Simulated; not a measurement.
Consider the ligand exchange at the Si–N bond: `O[SiH2]N[SiH2][SiH3]` + `CN[SiH2]F` → `CN([SiH2]O)[SiH2]F` + `N[SiH2][SiH3]`.

Computed with an electronic-structure code on PBE0-D4/def2-TZVP structures; ΔE is electronic, products minus reactants. CCSD(T)/CBS adds triple-zeta CCSD(T) − MP2 to the extrapolated MP2 energy (def2 sets, frozen cores). This one scheme is used for every species. Functionals use def2-TZVPP. B3LYP here is the variant with VWN-RPA as its local correlation; programs differ in this. One conformer a species, not always the lowest.

| level | ΔE (kcal/mol) | difference from CCSD(T)/CBS |
| --- | --- | --- |
| PBE-D4 | 1.9 | 0.3 |
| r2SCAN-D4 | 1.8 | 0.2 |
| B3LYP-D4 | 1.9 | 0.3 |
| ωB97X-V | 1.8 | 0.2 |
| ωB97M-V | 1.8 | 0.2 |
| B2PLYP | 1.7 | 0.1 |
| PBE | 1.9 | 0.3 |
| PBE0 | 2.1 | 0.5 |
| B3LYP | 2.0 | 0.4 |
| SCS-MP2/def2-TZVPP | 1.4 | -0.2 |
| CCSD/def2-TZVPP | 1.6 | 0.0 |
| HF/def2-QZVPP | 2.3 | 0.7 |
| MP2/def2-QZVPP | 1.3 | -0.3 |
| SCS-MP2/def2-QZVPP | 1.5 | -0.1 |
| HF/CBS(def2) | 2.3 | 0.7 |
| CCSD/CBS(def2) | 1.8 | 0.2 |
| CCSD(T)/CBS | 1.6 | 0 |

Largest T1 diagnostic among the species: 0.012.

In def2-TZVPP, CCSD(T) changes the Hartree–Fock value by −0.9 kcal/mol (the triples alone add −0.2 kcal/mol) and MP2 changes it by −1.1 kcal/mol.

CCSD(T)/CBS has its own doubt, a few kJ/mol and more with outer-core shells, so smaller differences from it don't rank the levels.

Wall-clock times of runs on species here (10 to 14 atoms): PBE-D4/def2-TZVPP single point (4 runs), 3.1 to 6 s each on 2 threads, plus one NVIDIA H100 GPU for 2 of the runs; PBE0-D4/def2-TZVP vibrational analysis (2 runs), 2.9 to 3.2 min each on 2 threads, plus one NVIDIA H100 GPU for one of the runs. The processor was AMD EPYC 7R13 (where recorded). Some hosts and some GPUs were shared, and the program was a development build.
